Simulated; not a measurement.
Reactions of `OC(S)O[SiH3]`.

Gas-phase electronic energies from the program, PBE0-D4/def2-TZVP geometries. CCSD(T)/CBS adds triple-zeta CCSD(T) − MP2 to the extrapolated MP2 energy (def2 sets, frozen cores). This one scheme is used for every species, atoms too. DFT in def2-TZVPP. No spin–orbit coupling; open shells (•) take unrestricted orbitals. Spin–orbit coupling would lower the free atoms: a little for C, O, S, Si. For Ge outer-core shells are correlated without core-valence functions, so the limit isn't a true one: a few kJ/mol of doubt a bond, and 10 to 20 or more in all where bonds break to atoms. Scalar relativity is left out up to krypton. Each species was taken in one conformer, which may not be the lowest.

```tsv
reaction	B2PLYP (kJ/mol)	CCSD(T)/CBS(def2) (kJ/mol)
`OC(S)O[SiH3]` + `[CH3][Ge]([OH])([OH])[GeH3]` → `[OH][Ge]([OH])([SiH3])[GeH3]` + `COC(O)S`	156	161
`OC(S)O[SiH3]` → `CO[SiH](O)S`	-275	-276
`OC(S)O[SiH3]` → C• + 6 H• + 2 O• + S• + Si•	3742	3810
`OC(S)O[SiH3]` + SiH₄ → `[SiH3]OC([SiH3])S` + H₂O	-35	-46
`OC(S)O[SiH3]` → `OCO[SiH2]S`	-119	-119
```

Largest T1 diagnostic: 0.013, for `[OH][Ge]([OH])([SiH3])[GeH3]`.

Wall times of runs on species here: PBE0-D4/def2-TZVP relaxation (9 runs), 0.8 s to 2.3 min each. They ran on 2 to 4 threads of various AMD EPYC, Arm Neoverse and Intel Xeon processors (where recorded), plus one NVIDIA H100 GPU for 2 of the runs. Some shared hosts and GPUs; development build.
